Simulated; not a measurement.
Reactions of C2H8FNSi, SMILES `C[Si](C)(N)F`.

Gas-phase electronic energies from the program, PBE0-D4/def2-TZVP geometries. CCSD(T)/CBS adds triple-zeta CCSD(T) − MP2 to the extrapolated MP2 energy (def2 sets, frozen cores). This one scheme is used for every species. Elements past krypton have def2 core potentials. For Sn outer-core shells are correlated without core-valence functions, which leaves a few kJ/mol of doubt a bond. Each species was taken in one conformer, which may not be the lowest.

Question: Order these by ΔE at CCSD(T)/CBS, lowest first. (Best estimate.)
A. `C[Si](C)(N)F` + `OB[CH2][AlH2]` → `C[Si](N)(F)BO` + `C[CH2][AlH2]`
B. `C[Si](C)(N)F` + `[F][SnH2][SH]` → `C[Si](C)(N)S` + `[F][SnH2][F]`
C. `C[Si](C)(N)F` + `BN=CF` → `B[Si](C)(N)F` + `C/N=C\F`
D. `C[Si](C)(N)F` + `C#[C][AlH2]` → `C[Si](C)(F)[AlH2]` + `C#CN`

Answer: B (+99.5 kJ/mol), A (+131.4 kJ/mol), C (+210.4 kJ/mol), D (+219.6 kJ/mol).

Largest T1 diagnostic: 0.015, for `BN=CF`.

Wall times of runs on species here: PBE0-D4/def2-TZVP vibrational analysis (10 runs), 9.5 s to 2.8 min each. They ran on 2 to 4 threads of various AMD EPYC, Arm Neoverse and Intel Xeon processors (where recorded). Some shared hosts; development build.
